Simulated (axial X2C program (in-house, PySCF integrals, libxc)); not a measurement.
# Which molecule has these constants?

Calculated with an in-house all-electron X2C program for linear molecules (integrals from PySCF), spin-free (one-electron X2C) or two-component (2c: spin–orbit coupling with atomic mean-field Coulomb and Gaunt terms, which also bring small scalar terms), in Dyall basis sets with cores contracted in-house; open shells are unrestricted.

A two-component PBE0 calculation in a Dyall 3-zeta basis gave Re = 2.490 Å, ωe = 463.4 cm⁻¹, De = 2.58 eV, Ω = 3/2.

Question: Which molecule is it?
A. CaC⁺
B. MgC⁺
C. SrC⁺
D. BaC⁺
E. RaC⁺

Answer: E. The others have SrC⁺ 2.296 Å and 522.1 cm⁻¹ (Ω = 3/2); MgC⁺ 1.978 Å and 649.2 cm⁻¹ (Ω = 3/2); BaC⁺ 2.401 Å and 486.6 cm⁻¹ (Ω = 3/2); CaC⁺ 2.159 Å and 592.1 cm⁻¹ (Ω = 3/2).

Each entry is the lowest single determinant of a limited PBE0 search at one distance. De goes to single-determinant-based atoms at the same level (for ions the charge split of lowest energy) and is withheld (n/a) where an atom does not fit its ground term or J level. Main or longest-lived isotopes. One determinant is a doubtful description, or other states lie close, for RaC⁺, SrC⁺, MgC⁺, BaC⁺, CaC⁺; these need not be ground states, and all values refer to the states named. With several unpaired electrons the Ω given is that of one determinant, not necessarily of the lowest component. Some light 2c atoms are not at their ground J level, so De misses part of their lowering (0.04 eV or less). The functionals have no current term, which raises determinants with orbital currents.

Timing: 5 timed runs behind this (inputs of 2 atoms) needed 2.1 to 12 s of wall time each (median 5.3 s), on one thread of various Arm Neoverse and Intel Xeon processors (where recorded). Some hosts were shared, so the times are rough.
